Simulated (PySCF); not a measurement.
# Checking a proposed structure

A compound C₅H₇N₃Si gives the data below (simulated from a calculation) and was assigned the structure `C#Cc1nnc(C)n1[SiH3]`.

¹³C{¹H} NMR (computed): δ 151.5 (C), 146.1 (C), 96.7 (CH), 76.2 (C), 31.2 (CH3).

¹H NMR (600 MHz, computed): δ 4.60 (s, 3H), 3.90 (s, 3H), 3.33 (s, 1H).

- structure optimised with GFN2-xTB
- NMR shieldings at PBE0/pcSseg-1/GIAO
- code: PySCF
- single conformer, no solvent model, equivalent nuclei averaged, relativity neglected

Shifts are taken against calculated references (same method and geometry level): ¹H and ¹³C vs TMS.

Q: Compare with the shifts computed for the proposed structure, pairing carbons in order of shift.

A: Atoms are numbered as in `[CH:1]#[C:2][c:3]1[n:4][n:5][c:6]([CH3:7])[n:8]1[SiH3:9]`. Each H is labelled by its parent atom.

| atom | computed for proposal | given list | difference |
| --- | --- | --- | --- |
| C6 | 156.6 | 151.5 | +5.1 |
| C3 | 146.2 | 146.1 | +0.1 |
| C1 | 94.9 | 96.7 | -1.8 |
| C2 | 78.4 | 76.2 | +2.2 |
| C7 | 14.1 | 31.2 | -17.1 |

The rms difference is 8.1 ppm and the largest -17.1 ppm at C7 (methyl carbon on an aromatic ring). The proposal doesn't fit.

Q: Which isomer fits?

A: SMILES C#Cc1nnc([SiH3])n1C.

1. Carbon types of the structure: 3 × C, 1 × CH, 1 × CH3, leaving 3 H on heteroatoms.
2. δC 151.5, 146.1: substituted aromatic carbon next to a ring nitrogen.
3. δC 96.7: terminal alkyne carbon; the triple bond shields along its axis, which puts it between sp3 and sp2 carbons.
4. δC 76.2: alkyne carbon; sp carbons lie upfield of alkene carbons because the cylindrical π system leaves one tensor component strongly shielded.
5. δH 3.90: hydrogen on a methyl carbon bonded to N; its carbon carries N, which withdraws density.

Other isomers checked: C#CCn1ncc([SiH3])n1 (rms 9.7 ppm).

The shifts were computed for this structure.

Shifts are as computed. Against solution values, carbons near 30 ppm lie about +3 ppm off and those near 130 ppm about +5 ppm. Of 1211 compounds with measured shifts, 218 miss one by over three times the rms of a fit or turn the order of signals round; such compounds aren't used in these exercises. Multiplicities follow the n + 1 count of equivalent neighbours, as no J values were calculated; m marks all less simple cases, F and P coupling included.

Timing: 3 timed runs behind this (PBE0/pcSseg-1 NMR shielding; inputs of 16 atoms) took 37 s to 2.3 min of wall time each, on one thread of Arm Neoverse V1 (where recorded). Some hosts were shared with other jobs, which can slow a run.
